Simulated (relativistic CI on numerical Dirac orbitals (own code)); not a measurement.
# Inner-shell lines of Ac55+

These numbers are calculated, not measured: Dirac-Coulomb-Breit CI, separate exchange-only KLI orbitals for each configuration, QED by a radiative potential, valence Slater integrals scaled by 0.85 (own radial code, finite nucleus).

CI space (outside the closed core [Ne] 3s2 3d10): 3p6 4s2 4p4, 3p5 4s2 4p4 4d, 3p5 4s2 4p4 5s, 3p5 4s2 4p4 5d, 3p6 4s 4p5, 3p5 4s 4p5 5d, 3p5 4s 4p5 5s. Levels of other configurations are missing.

The table holds the strongest lines. The upper levels have an inner-shell vacancy. Auger decay, open to those above the ionisation limit, is not computed, and radiative decays to configurations outside the model are missing too. Absolute energies can be off by a few tenths of a per cent, and at this charge the scaling can make term splittings too narrow, so close lines can change order. LS names give the leading component, which can be well under half, for lower levels too. Brackets number the levels in order of energy.

```csv
E (eV),Upper,Lower,A (s⁻¹),gA (s⁻¹)
3696.7,3p5 4s2 4p4 4d 3D°_3 [34],3p6 4s2 4p4 3P_2 [1],2.36e+14,1.66e+15
3700.1,3p5 4s2 4p4 4d 1P°_1 [39],3p6 4s2 4p4 1S_0 [2],1.39e+14,4.16e+14
3700.6,3p5 4s2 4p4 4d 3D°_2 [82],3p6 4s2 4p4 3P_1 [3],1.86e+14,9.29e+14
3701.4,3p5 4s2 4p4 4d 1F°_3 [90],3p6 4s2 4p4 1D_2 [4],2.30e+14,1.61e+15
3702.5,3p5 4s2 4p4 4d 1P°_1 [91],3p6 4s2 4p4 1D_2 [4],1.46e+14,4.37e+14
3704.7,3p5 4s2 4p4 4d 3D°_1 [110],3p6 4s2 4p4 3P_0 [7],2.59e+14,7.78e+14
3705.3,3p5 4s2 4p4 4d 3D°_1 [88],3p6 4s2 4p4 3P_1 [3],2.06e+14,6.19e+14
3705.5,3p5 4s2 4p4 4d 1D°_2 [95],3p6 4s2 4p4 1D_2 [4],2.11e+14,1.05e+15
3705.5,3p5 4s2 4p4 4d 3P°_2 [37],3p6 4s2 4p4 3P_2 [1],1.52e+14,7.60e+14
4418.2,3p5 4s2 4p4 4d 3P°_2 [116],3p6 4s2 4p4 3P_2 [1],9.95e+13,4.97e+14
4420.3,3p5 4s2 4p4 4d 3D°_3 [119],3p6 4s2 4p4 3P_2 [1],1.09e+14,7.60e+14
4420.4,3p5 4s2 4p4 4d 3G°_3 [151],3p6 4s2 4p4 1D_2 [4],1.06e+14,7.39e+14
4422.6,3p5 4s2 4p4 4d 3D°_2 [150],3p6 4s2 4p4 3P_1 [3],7.19e+13,3.60e+14
4432.5,3p5 4s2 4p4 4d 3P°_2 [154],3p6 4s2 4p4 1D_2 [4],7.28e+13,3.64e+14
4926.0,3p5 4s2 4p4 5d 3D°_3 [211],3p6 4s2 4p4 3P_2 [1],9.03e+13,6.32e+14
4927.1,3p5 4s2 4p4 5d 3P°_2 [214],3p6 4s2 4p4 3P_2 [1],1.05e+14,5.24e+14
4931.7,3p5 4s2 4p4 5d 1D°_2 [286],3p6 4s2 4p4 1D_2 [4],7.29e+13,3.64e+14
4938.0,3p5 4s 4p5 5d 3D_3 [346],3p6 4s 4p5 3P°_2 [5],5.07e+13,3.55e+14
4938.5,3p5 4s 4p5 5d 1D_2 [360],3p6 4s 4p5 1P°_1 [6],7.36e+13,3.68e+14
4940.9,3p5 4s2 4p4 5d 3D°_3 [298],3p6 4s2 4p4 1D_2 [4],5.68e+13,3.97e+14
```

Timing: the calculation behind this took 1.3 s of wall time on one thread (processor not recorded).
